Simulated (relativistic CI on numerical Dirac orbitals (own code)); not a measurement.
## Ra²⁶⁺: computed level list

Computed by Dirac-Coulomb-Breit CI, orbitals from a KLI potential per configuration, QED by a radiative potential, unscaled Slater integrals (own radial code, finite nucleus).

Configurations in the expansion (outside the closed core [Kr] 4d10): 4f14 5s2, 4f14 5s 5p, 4f14 5s 5d, 4f13 5s2 5p, 4f14 5s 5f, 4f14 5p 5d, 4f14 5s 5g, 4f13 5s2 5d, 4f14 5p2, 4f13 5p3, 4f13 5p2 5d, 4f14 5d2, 4f13 5p 5d2, 4f13 5d3, 4f14 5f2, 4f13 5p 5f2, 4f13 5d 5f2. Double excitations out of closed p, d and f shells are left out; levels of such configurations are missing from the list, as are those of other unlisted configurations, and high levels can miss mixing partners.

| No. | Configuration | Term | J | E (eV) | % | Next component (%) | Lifetime (s) |
| --- | --- | --- | --- | --- | --- | --- | --- |
| 1 | 4f14 5s2 | 1S | 0 | 0.000 | 99 | 1 4f14 5p2 1S |  |
| 2 | 4f14 5s 5p | 3P° | 0 | 52.279 | 100 |  |  |
| 3 | 4f14 5s 5p | 3P° | 1 | 56.630 | 77 | 23 1P° | 8.79e-11 |
| 4 | 4f14 5s 5p | 3P° | 2 | 105.132 | 100 |  | 1.45e-06 |
| 5 | 4f14 5s 5p | 1P° | 1 | 115.360 | 77 | 23 3P° | 2.75e-12 |
| 6 | 4f14 5p2 | 3P | 0 | 120.129 | 71 | 29 1S | 1.19e-11 |
| 7 | 4f13 5s2 5p | 3D | 3 | 149.913 | 59 | 27 3F | 2.19e-07 |
| 8 | 4f13 5s2 5p | 3G | 4 | 150.413 | 43 | 33 1G | 9.47e-01 |
| 9 | 4f13 5s2 5p | 3G | 3 | 158.265 | 76 | 17 1F | 5.30e-06 |
| 10 | 4f13 5s2 5p | 3F | 2 | 159.445 | 41 | 33 1D | 3.98e-08 |
| 11 | 4f14 5p2 | 3P | 1 | 168.733 | 100 |  | 3.42e-12 |
| 12 | 4f14 5p2 | 1D | 2 | 169.619 | 63 | 33 3P | 5.92e-12 |
| 13 | 4f13 5s2 5p | 3G | 5 | 202.471 | 99 |  | 1.33e-06 |
| 14 | 4f14 5s 5d | 3D | 1 | 202.648 | 98 | 2 4f13 5s2 5p 3D | 1.65e-12 |
| 15 | 4f13 5s2 5p | 1D | 2 | 202.872 | 49 | 47 3D | 1.07e-10 |
| 16 | 4f13 5s2 5p | 1F | 3 | 204.083 | 43 | 37 3D | 9.66e-10 |
| 17 | 4f14 5s 5d | 3D | 2 | 204.427 | 77 | 18 1D | 1.62e-12 |
| 18 | 4f13 5s2 5p | 3F | 4 | 205.320 | 72 | 25 1G | 1.22e-06 |
| 19 | 4f13 5s2 5p | 3D | 1 | 209.743 | 98 | 2 4f14 5s 5d 3D | 9.48e-11 |
| 20 | 4f13 5s2 5p | 3G | 4 | 211.440 | 53 | 41 1G | 1.28e-06 |
| 21 | 4f14 5s 5d | 3D | 3 | 212.501 | 97 | 1 4f13 5s2 5p 1F | 3.57e-12 |
| 22 | 4f13 5s2 5p | 3F | 2 | 212.600 | 56 | 27 3D | 2.46e-10 |
| 23 | 4f13 5s2 5p | 3F | 3 | 213.458 | 49 | 25 1F | 1.62e-10 |
| 24 | 4f14 5s 5d | 1D | 2 | 214.269 | 47 | 28 4f14 5p2 3P | 4.52e-12 |
| 25 | 4f14 5p2 | 3P | 2 | 227.161 | 35 | 32 1D | 1.47e-12 |
| 26 | 4f14 5p2 | 1S | 0 | 228.165 | 70 | 29 3P | 2.15e-12 |
| 27 | 4f14 5p 5d | 3F° | 2 | 258.347 | 76 | 19 1D° | 1.85e-11 |
| 28 | 4f14 5p 5d | 3D° | 1 | 268.160 | 55 | 27 1P° | 1.21e-12 |
| 29 | 4f14 5p 5d | 3F° | 3 | 273.113 | 58 | 22 1F° | 5.13e-12 |
| 30 | 4f14 5p 5d | 3P° | 2 | 273.372 | 47 | 32 3D° | 3.25e-12 |

Energies count from the lowest computed level; ° marks odd parity; lifetimes are radiative, by E1, M1, E2, M2, E3 decay to levels of this space only; some are left blank where a channel outside the calculation adds to the decay or the decay crosses a small, uncertain gap.

The mean weight of the leading LS term, summed over parents, in these 30 levels is 70 %, and that of the leading jj configuration (from the same eigenvectors) 96 %, so jj coupling describes them better and the LS labels are nominal.

At this charge energies of transitions that change n are usually good to better than 1 %, and those within a shell (Δn = 0) to a few per cent.

LS names give the leading component of a level, which can be under half, so a name can repeat, a term be missing and a line seem to break the LS rules.

The calculation behind this took 4.8 s (wall time) on one thread of Arm Neoverse N1. The host was shared with other jobs, which can slow a run.
